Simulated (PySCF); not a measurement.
Ge(F)(Cl)(OH)2 (ClFGeH₂O₂), SMILES [OH][Ge]([OH])([F])[Cl]. Atoms are numbered in the order given.

```xyz
7

O     -0.4353     1.7782     0.4027
Ge    -0.2003     0.0558     0.1492
O     -1.6852    -0.6244    -0.4738
F      0.2080    -0.6437     1.6823
Cl     1.3936    -0.4255    -1.1850
H      0.2756     2.1915     0.9131
H     -2.4658    -0.1790    -0.1128
```
Charge 0, spin multiplicity 1.

The structure is a stationary point at B3LYP-D3(BJ)/def2-SVP. The structure was generated by enumeration, and PubChem lists no compound with its InChIKey, so it may never have been made. One conformer was computed; it need not be the lowest.

Level of theory: CAM-B3LYP/def2-TZVP run with PySCF.

ESP charges are fitted to the potential on shells at 1.4 to 2.0 van der Waals radii. Atomic charges (e):

```
atom  Mulliken         IAO  meta-Löwdin  ESP fit
----  --------  ----------  -----------  -------
O1       -0.52  (withheld)        -0.72    -0.64
Ge2       0.97  (withheld)         1.48     0.79
O3       -0.52  (withheld)        -0.71    -0.61
F4       -0.35       -0.52        -0.50    -0.30
Cl5      -0.24  (withheld)        -0.27    -0.13
H6        0.33        0.38         0.36     0.43
H7        0.33        0.38         0.36     0.45
```

Problem. Some entries are withheld; supply them. (An estimate is asked for; the answer gives what the named calculation found.)

Solution. 
- O1, IAO: -0.76
- Ge2, IAO: 1.55
- O3, IAO: -0.75
- Cl5, IAO: -0.28
